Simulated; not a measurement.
Complexes of Co with 7 d electrons: r2SCAN-D4/def2-TZVP single points on relaxed structures, gas phase. HOMO and LUMO are taken over both spins. Binding counts from free atoms in the multiplicity of their measured ground term, without zero-point energy. The spins of the ions were chosen, not always searched. Levels of anions in sets without diffuse functions are rough. Names give formal oxidation states. A dash marks a value that wasn't run or was left out as unsound. The structures are stationary points that may keep the symmetry of their start. Remarks come from the PBE and PBE0 runs and from stability tests at other levels; not every state was tested. A HOMO above zero means that the electron is unbound at that level and held by the basis, or that self-interaction error raises the level; the energy of removing that electron tells which. HOMO above LUMO (over both spins in singlets and doublets, within one spin in higher multiplets; at PBE or PBE0), or a gap under 0.15 eV within one spin, warns that the state may not be the lowest or that an electron is smeared out.

```json
{"species": "Co(SH)2 (CoH2S2)", "atoms": "5", "state": "quartet; oxidised ion quintet", "geometry": "r2SCAN-D4/def2-TZVP", "HOMO (eV)": "-6.22", "LUMO (eV)": "-4.53", "gap (eV)": "1.68", "vertical IE (eV)": "9.13", "binding per atom (eV)": "2.82", "lowest of the spins relaxed": "–", "point group (within 0.1 Å)": "C2h", "remarks": "gap within one spin near zero at PBE or PBE0 (+1 quintet), spin-contaminated (⟨S²⟩ up to 1.76) (doublet)"}
{"species": "[Co(mal)2]2- (C6H4CoO8²⁻)", "atoms": "19", "state": "doublet", "geometry": "r2SCAN-D4/def2-SVP", "HOMO (eV)": "2.49", "LUMO (eV)": "4.47", "gap (eV)": "1.98", "vertical IE (eV)": "–", "binding per atom (eV)": "–", "lowest of the spins relaxed": "–", "point group (within 0.1 Å)": "–", "remarks": "no other spin run, quartet 0.36 eV lower at PBE0-D4/def2-TZVP (not tabulated), HOMO above zero at PBE or PBE0, spin-contaminated (⟨S²⟩ up to 0.92), HOMO above zero (quartet)"}
{"species": "CoMe2 (C2H6Co)", "atoms": "9", "state": "quartet; oxidised ion triplet", "geometry": "PBE0-D4/def2-TZVP", "HOMO (eV)": "-5.41", "LUMO (eV)": "-3.56", "gap (eV)": "1.85", "vertical IE (eV)": "–", "binding per atom (eV)": "3.48", "lowest of the spins relaxed": "quartet, of doublet/quartet", "point group (within 0.1 Å)": "C2v", "remarks": "doublet lower at PBE, spin-contaminated (⟨S²⟩ up to 2.74) (+1 triplet)"}
{"species": "trans-CoF2(H2O)4 (CoO4F2H8)", "atoms": "15", "state": "quartet; oxidised ion quintet", "geometry": "r2SCAN-D4/def2-SVP", "HOMO (eV)": "-5.35", "LUMO (eV)": "-3.29", "gap (eV)": "2.06", "vertical IE (eV)": "8.99", "binding per atom (eV)": "3.50", "lowest of the spins relaxed": "–", "point group (within 0.1 Å)": "Ci", "remarks": "spin-contaminated (⟨S²⟩ up to 1.38) (doublet)"}
{"species": "[Co(CNH)6]2+ (C6H6CoN6²⁺)", "atoms": "19", "state": "doublet; oxidised ion singlet", "geometry": "r2SCAN-D4/def2-SVP", "HOMO (eV)": "-12.25", "LUMO (eV)": "-10.33", "gap (eV)": "1.92", "vertical IE (eV)": "14.62", "binding per atom (eV)": "–", "lowest of the spins relaxed": "doublet, of doublet/quartet", "point group (within 0.1 Å)": "–", "remarks": "–"}
{"species": "Co(NCS)2(py)2 (C12H10CoN4S2)", "atoms": "29", "state": "quartet; oxidised ion quintet", "geometry": "PBE-D4/def2-SVP", "HOMO (eV)": "-4.80", "LUMO (eV)": "-3.48", "gap (eV)": "1.32", "vertical IE (eV)": "–", "binding per atom (eV)": "4.93", "lowest of the spins relaxed": "quartet, of doublet/quartet", "point group (within 0.1 Å)": "–", "remarks": "spin-contaminated (⟨S²⟩ up to 1.11) (doublet)"}
{"species": "CoCl2", "atoms": "3", "state": "quartet; oxidised ion quintet", "geometry": "PBE0-D4/def2-TZVP", "HOMO (eV)": "-7.14", "LUMO (eV)": "-5.58", "gap (eV)": "1.56", "vertical IE (eV)": "9.99", "binding per atom (eV)": "2.75", "lowest of the spins relaxed": "–", "point group (within 0.1 Å)": "D∞h", "remarks": "spin-contaminated (⟨S²⟩ up to 1.76) (doublet)"}
{"species": "[Co(H2O)6]2+ (CoO6H12²⁺)", "atoms": "19", "state": "quartet; oxidised ion quintet", "geometry": "r2SCAN-D4/def2-SVP", "HOMO (eV)": "-13.99", "LUMO (eV)": "-11.96", "gap (eV)": "2.03", "vertical IE (eV)": "17.71", "binding per atom (eV)": "–", "lowest of the spins relaxed": "–", "point group (within 0.1 Å)": "–", "remarks": "gap within one spin near zero at PBE or PBE0 (+3 quintet), spin-contaminated (⟨S²⟩ up to 1.40) (doublet)"}
```

The gap (eV) runs from 1.32 (Co(NCS)2(py)2) to 2.06 (trans-CoF2(H2O)4). The vertical IE (eV) runs from 8.99 (trans-CoF2(H2O)4) to 17.71 ([Co(H2O)6]2+).

Wall time of the runs, where recorded: PBE0-D4/def2-TZVP single point (7 runs, 3 to 19 atoms), 3.8 to 42 s each on 2 to 4 threads, plus one NVIDIA H100 GPU for 2 of the runs; r2SCAN-D4/def2-TZVP single point (17 runs, 3 to 29 atoms), 2.5 to 57 s each on 2 to 4 threads, plus one NVIDIA H100 GPU for 6 of the runs; PBE0-D4/def2-SVP single point (29 atoms), 15 s on one NVIDIA H100 GPU, with 2 threads; PBE0-D4/def2-TZVP relaxation (2 runs, 3 to 9 atoms), 10 to 49 s each on 2 to 4 threads; r2SCAN-D4/def2-SVP relaxation (4 runs, 15 to 19 atoms), 22 s to 2 min each on 2 to 4 threads, plus one NVIDIA H100 GPU for 2 of the runs; r2SCAN-D4/def2-TZVP relaxation (5 atoms), 3.3 min on 4 threads; PBE-D4/def2-SVP relaxation (29 atoms), 3.4 min on one NVIDIA H100 GPU, with 2 threads. They ran on 2 to 4 threads of various AMD EPYC, Arm Neoverse and Intel Xeon processors, plus one NVIDIA H100 GPU for 12 of the runs. Launch command of the longest: `dft run in.yaml --threads 2 --pin off --events-out ev --progress --plain --max-ram 32768MiB --backend cuda --devices 0, --max-vram 18GiB`. This isn't a like-for-like benchmark. The hosts and some GPUs were shared, so the times are rough. The program was a development build.
